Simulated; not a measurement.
Values are calculated unless marked as measured or tabulated.
Np III, configuration [Rn] 5f4.75 6d0.25 (fractional occupations, a model configuration).

Level of theory: Dirac Kohn-Sham, LDA (Slater exchange, VWN5 correlation), spin-unpolarised, spherical densities, finite nucleus; open shells fill j = l - 1/2 first; Fermi nuclear charge, rms radius 5.7436 fm (a radial shooting solver on a logarithmic mesh with Libxc functionals).

Energy parts (hartree):
total: -28845.1258
kinetic: 35466.2091
electron-nucleus: -74551.7791
Hartree: 10713.9715
exchange-correlation: -473.5274

Orbitals (lengths in bohr, moments of r in powers of bohr; <r^-3> diverges for s and p1/2; r(90%) holds 90 % of the orbital's charge):
| orbital | occ. | eigenvalue (hartree) | <1/r> | <r> | r(90%) | <r^-3> | small-component weight |
|---|---|---|---|---|---|---|---|
| 1s1/2 | 2 | -4360.603 | 124.7 | 0.01345 | 0.0249 | - | 1.30e-01 |
| 2s1/2 | 2 | -818.1893 | 31.62 | 0.05565 | 0.0881 | - | 3.08e-02 |
| 2p1/2 | 2 | -790.3720 | 31.62 | 0.04496 | 0.0762 | - | 3.10e-02 |
| 2p3/2 | 4 | -642.1079 | 23.07 | 0.05532 | 0.0899 | 36730 | 2.61e-02 |
| 3s1/2 | 2 | -207.5436 | 11.50 | 0.1449 | 0.214 | - | 1.06e-02 |
| 3p1/2 | 2 | -194.6510 | 11.42 | 0.1360 | 0.206 | - | 1.06e-02 |
| 3p3/2 | 4 | -160.3994 | 9.154 | 0.1546 | 0.232 | 9149 | 9.12e-03 |
| 3d3/2 | 4 | -139.6375 | 9.061 | 0.1332 | 0.207 | 1631 | 9.02e-03 |
| 3d5/2 | 6 | -132.7211 | 8.609 | 0.1387 | 0.214 | 1247 | 8.66e-03 |
| 4s1/2 | 2 | -53.46822 | 4.933 | 0.3148 | 0.451 | - | 3.86e-03 |
| 4p1/2 | 2 | -47.60034 | 4.828 | 0.3127 | 0.454 | - | 3.77e-03 |
| 4p3/2 | 4 | -38.61240 | 4.046 | 0.3496 | 0.505 | 2427 | 3.20e-03 |
| 4d3/2 | 4 | -29.17443 | 3.870 | 0.3458 | 0.512 | 407.1 | 3.00e-03 |
| 4d5/2 | 6 | -27.52574 | 3.710 | 0.3568 | 0.528 | 302.7 | 2.86e-03 |
| 4f5/2 | 6 | -15.10221 | 3.449 | 0.3449 | 0.534 | 75.22 | 2.52e-03 |
| 4f7/2 | 8 | -14.66848 | 3.389 | 0.3503 | 0.542 | 70.29 | 2.47e-03 |
| 5s1/2 | 2 | -12.24510 | 2.200 | 0.6537 | 0.923 | - | 1.26e-03 |
| 5p1/2 | 2 | -9.93615 | 2.090 | 0.6788 | 0.967 | - | 1.17e-03 |
| 5p3/2 | 4 | -7.76933 | 1.797 | 0.7589 | 1.08 | 582.3 | 9.68e-04 |
| 5d3/2 | 4 | -4.37212 | 1.573 | 0.8487 | 1.24 | 80.75 | 7.71e-04 |
| 5d5/2 | 6 | -4.05121 | 1.512 | 0.8773 | 1.28 | 59.09 | 7.27e-04 |
| 5f5/2 | 4.75 | -0.56547 | 0.9481 | 1.426 | 2.34 | 6.192 | 3.12e-04 |
| 5f7/2 | 0 | -0.53196 | 0.9192 | 1.474 | 2.43 | 5.573 | 2.95e-04 |
| 6s1/2 | 2 | -2.22905 | 0.9194 | 1.451 | 2.06 | - | 3.01e-04 |
| 6p1/2 | 2 | -1.56513 | 0.8120 | 1.624 | 2.34 | - | 2.39e-04 |
| 6p3/2 | 4 | -1.22088 | 0.6899 | 1.867 | 2.70 | 88.15 | 1.80e-04 |
| 6d3/2 | 0.25 | -0.51130 | 0.4638 | 2.721 | 4.07 | 6.233 | 7.98e-05 |
| 6d5/2 | 0 | -0.48708 | 0.4439 | 2.831 | 4.23 | 4.432 | 7.33e-05 |

The highest occupied level is 6d3/2 at -13.913 eV. The configuration is held as typed, so some empty levels lie below it. The density falls to 0.001 e/bohr^3 at r = 3.86 bohr.

Cost: the calculation behind this took 0.28 s of wall time on one thread (processor not recorded).
